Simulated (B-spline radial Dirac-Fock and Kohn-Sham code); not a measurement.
# The M5-N45N45 Auger spectrum of Cf⁺

System: Cf⁺ in the configuration [Rn] 5f10 7s1.

Model: multi-electron Dirac-Fock with separately optimised hole states, Breit and Lamb-shift corrections added in first order. Program: a radial finite-basis atomic code. The two-hole levels come from diagonalising the Coulomb interaction among the jj configurations; intensities are independent-particle Coulomb rates. Kinetic energies are from the vacuum level. The model has no electron correlation. Open outer shells are spectators and are not coupled to the holes.

```csv
kinetic energy (eV),J,leading jj holes (weight),leading LS term (weight)
2197.4,0,N4N4 (0.99),³P0 (0.53)
2210.4,2,N4N4 (1.00),³F2 (0.63)
2265.0,4,N4N5 (1.00),¹G4 (0.85)
2265.8,1,N4N5 (1.00),³P1 (1.00)
2268.0,2,N4N5 (1.00),³P2 (0.51)
2273.2,3,N4N5 (1.00),³F3 (1.00)
2316.3,0,N5N5 (0.99),¹S0 (0.53)
2327.2,2,N5N5 (1.00),¹D2 (0.49)
2331.8,4,N5N5 (1.00),³F4 (0.85)
```

The intensity is shared as follows: 2331.8 eV 26.7 %, 2265.0 eV 21.4 %, 2327.2 eV 18.9 %, 2273.2 eV 10.4 %, 2268.0 eV 9.9 %, 2265.8 eV 6.4 %, 2316.3 eV 5.6 %, 2210.4 eV 0.5 %, 2197.4 eV 0.2 %.

The strongest line, by its leading LS label ³F4, lies at 2331.8 eV. The mean weight of the leading component is 1.00 in jj and 0.71 in LS coupling, so jj labels describe these levels better.

Values without a named source are computed, but for edge energies of neutral atoms, which are taken from tables.
